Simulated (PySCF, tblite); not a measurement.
Parent: `[CH:1]#[C:2][P@:3](=[O:4])([OH:5])[CH2:6][CH3:7]` with C2–P3–O5–H 114°, C2–P3–C6–C7 55°, C4H7O2P.

Computed geometry: GFN2-xTB, gas phase. One conformer each, not checked by frequencies here.

| coordinate of the parent | value |
| --- | --- |
| C1≡C2 | 1.200 Å |
| C2–P3 | 1.781 Å |
| P3=O4 | 1.466 Å |
| P3–O5 | 1.612 Å |
| P3–C6 | 1.828 Å |
| C6–C7 | 1.519 Å |
| C1–C2–P3 | 176.3° |
| C2–P3–O4 | 114.7° |
| C2–P3–O5 | 103.6° |
| C2–P3–C6 | 104.3° |
| O4–P3–O5 | 111.5° |
| O4–P3–C6 | 117.3° |
| O5–P3–C6 | 103.8° |
| P3–C6–C7 | 111.8° |

Q: How does the shared frame change in `[CH3:1][CH2:2][P@@:3](=[O:4])([OH:5])[C:6]1=[CH:7][CH2:8][CH2:9][CH2:10]1` with C1–C2–P3–O4 64°, C2–P3–O5–H -133°, C2–P3–C6–C7 122°, C6–C7–C8–C9 -12°, C7–C8–C9–C10 19°, C8–C9–C10–C6 -19°, P3–C6–C10–C9 -168°, C7H13O2P? Atoms pair as P3 = P3, O4 = O4, O5 = O5, C6 = C2, C7 = C1 (parent first).

A: 
```csv
parent,relative,value in the relative,change
P3=O4,P3=O4,1.468 Å,+0.002
P3–O5,P3–O5,1.622 Å,+0.010
P3–C6,P3–C2,1.837 Å,+0.009
C6–C7,C2–C1,1.519 Å,0.000
O4–P3–O5,O4–P3–O5,111.4°,-0.1
O4–P3–C6,O4–P3–C2,115.8°,-1.5
O5–P3–C6,O5–P3–C2,102.5°,-1.3
P3–C6–C7,P3–C2–C1,109.0°,-2.8
```

Of the parent's bonds, P3–O5 and P3–C6 change most and about equally (+0.009 to +0.010 Å). Bonds of the relative outside the shared frame: P3–C6 1.806, C6=C7 1.327, C7–C8 1.497, C8–C9 1.540, C9–C10 1.539, C6–C10 1.502 Å. Point group C1 → C1.

Q: How does the shared frame change in `[CH3:1][CH2:2][P@:3](=[O:4])([OH:5])[C:6]([CH3:7])([CH3:8])[CH3:9]` with C1–C2–P3–O4 50°, C2–P3–O5–H 126°, C6H15O2P? Atoms pair as C1 = C8, C2 = C6, P3 = P3, O4 = O4, O5 = O5, C6 = C2, C7 = C1 (parent first).

A: 
```
  parent  relative  value in the relative  change
   C1≡C2     C8–C6                1.522 Å  +0.322
   C2–P3     C6–P3                1.861 Å  +0.080
   P3=O4     P3=O4                1.469 Å  +0.003
   P3–O5     P3–O5                1.620 Å  +0.008
   P3–C6     P3–C2                1.843 Å  +0.015
   C6–C7     C2–C1                1.520 Å  +0.001
C1–C2–P3  C8–C6–P3                 110.9°   -65.4
C2–P3–O4  C6–P3–O4                 114.7°     0.0
C2–P3–O5  C6–P3–O5                 103.9°    +0.3
C2–P3–C6  C6–P3–C2                 109.2°    +4.9
O4–P3–O5  O4–P3–O5                 110.6°    -0.9
O4–P3–C6  O4–P3–C2                 114.6°    -2.7
O5–P3–C6  O5–P3–C2                 102.7°    -1.1
P3–C6–C7  P3–C2–C1                 108.0°    -3.8
```

Of the parent's bonds, C1–C2 changes most (+0.322 Å). Bonds of the relative outside the shared frame: C6–C7 1.522, C6–C9 1.524 Å. Point group C1 → C1.

Q: How does the shared frame change in `[CH:1]#[C:2][P@:3](=[O:4])([OH:5])[c:6]1[cH:7][cH:8][cH:9][cH:10][cH:11]1` with C2–P3–O5–H 117°, C2–P3–C6–C7 -129°, C8H7O2P? Atoms pair as C1 = C1, C2 = C2, P3 = P3, O4 = O4, O5 = O5 (parent first).

A: 
```json
{"parent": "C1≡C2", "relative": "C1≡C2", "value in the relative": "1.200 Å", "change": "0.000"}
{"parent": "C2–P3", "relative": "C2–P3", "value in the relative": "1.780 Å", "change": "-0.001"}
{"parent": "P3=O4", "relative": "P3=O4", "value in the relative": "1.465 Å", "change": "-0.001"}
{"parent": "P3–O5", "relative": "P3–O5", "value in the relative": "1.614 Å", "change": "+0.002"}
{"parent": "C1–C2–P3", "relative": "C1–C2–P3", "value in the relative": "177.0°", "change": "+0.7"}
{"parent": "C2–P3–O4", "relative": "C2–P3–O4", "value in the relative": "115.3°", "change": "+0.6"}
{"parent": "C2–P3–O5", "relative": "C2–P3–O5", "value in the relative": "102.9°", "change": "-0.7"}
{"parent": "O4–P3–O5", "relative": "O4–P3–O5", "value in the relative": "111.7°", "change": "+0.2"}
```

No shared bond changes by more than 0.004 Å. Bonds of the relative outside the shared frame: P3–C6 1.809, C6–C7 1.385, C7–C8 1.384, C8–C9 1.386, C9–C10 1.387, C10–C11 1.383, C6–C11 1.387 Å. Point group C1 → C1.

Q: How does the shared frame change in `[CH3:1][CH2:2][P@:3](=[O:4])([OH:5])[C:6]([F:7])([F:8])[C:9]([F:10])([F:11])[F:12]` with C1–C2–P3–O4 58°, C2–P3–O5–H 150°, C2–P3–C6–F7 152°, C4H6F5O2P? Atoms pair as C1 = C9, C2 = C6, P3 = P3, O4 = O4, O5 = O5, C6 = C2, C7 = C1 (parent first).

A: 
```
  parent  relative  value in the relative  change
   C1≡C2     C9–C6                1.528 Å  +0.328
   C2–P3     C6–P3                1.901 Å  +0.120
   P3=O4     P3=O4                1.458 Å  -0.008
   P3–O5     P3–O5                1.593 Å  -0.019
   P3–C6     P3–C2                1.825 Å  -0.003
   C6–C7     C2–C1                1.523 Å  +0.004
C1–C2–P3  C9–C6–P3                 109.1°   -67.2
C2–P3–O4  C6–P3–O4                 110.6°    -4.1
C2–P3–O5  C6–P3–O5                 100.7°    -2.9
C2–P3–C6  C6–P3–C2                 105.5°    +1.2
O4–P3–O5  O4–P3–O5                 113.6°    +2.1
O4–P3–C6  O4–P3–C2                 120.7°    +3.4
O5–P3–C6  O5–P3–C2                 103.6°    -0.2
P3–C6–C7  P3–C2–C1                 107.3°    -4.5
```

Of the parent's bonds, C1–C2 changes most (+0.328 Å). Bonds of the relative outside the shared frame: C6–F7 1.351, C6–F8 1.351, C9–F10 1.342, C9–F11 1.324, C9–F12 1.332 Å. Point group C1 → C1.

Q: How does the shared frame change in `[CH:1]#[C:2][P@:3](=[O:4])([OH:5])/[CH:6]=[CH:7]/[CH3:8]` with C2–P3–O5–H 113°, C2–P3–C6–C7 -123°, C5H7O2P? Atoms pair as C1 = C1, C2 = C2, P3 = P3, O4 = O4, O5 = O5, C6 = C6, C7 = C7 (parent first).

A: 
```
  parent  relative  value in the relative  change
   C1≡C2     C1≡C2                1.200 Å   0.000
   C2–P3     C2–P3                1.781 Å   0.000
   P3=O4     P3=O4                1.466 Å   0.000
   P3–O5     P3–O5                1.615 Å  +0.003
   P3–C6     P3–C6                1.800 Å  -0.028
   C6–C7     C6=C7                1.325 Å  -0.194
C1–C2–P3  C1–C2–P3                 177.4°    +1.1
C2–P3–O4  C2–P3–O4                 115.0°    +0.3
C2–P3–O5  C2–P3–O5                 103.0°    -0.6
C2–P3–C6  C2–P3–C6                 104.1°    -0.2
O4–P3–O5  O4–P3–O5                 111.9°    +0.4
O4–P3–C6  O4–P3–C6                 117.1°    -0.2
O5–P3–C6  O5–P3–C6                 104.2°    +0.4
P3–C6–C7  P3–C6–C7                 118.9°    +7.1
```

Of the parent's bonds, C6–C7 changes most (-0.194 Å). Bonds of the relative outside the shared frame: C7–C8 1.486 Å. Point group C1 → C1.

Time and hardware: 4 of the runs behind this (inputs of 15 to 23 atoms) took 1.1 to 58 s of wall time each, on one thread of various Arm Neoverse and Intel Xeon processors (where recorded). Some hosts were shared, so the times are rough.
